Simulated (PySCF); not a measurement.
Al(H)3(SH2) (AlH5S), SMILES S.[AlH3] (of its parts, which are bonded in the computed structure), neutral, multiplicity 1. Geometry: PBE0-D3(BJ)/def2-TZVP.

TDA-ωB97X/def2-SVPD (PySCF 2.14.0) puts the lowest singlet excitations at 6.69, 6.78, 7.00, 7.51, 7.51, 7.63 eV.

Task: What are the lowest excitation roots from ADC(2)/aug-cc-pVDZ (PySCF)? (Estimate from the structure and the level; the computed values follow.)

Result: 6.83, 6.94, 7.23, 7.32, 7.64, 7.75 eV. S1 differs by 0.14 eV (second minus first; roots are paired by order, and the bases may differ).
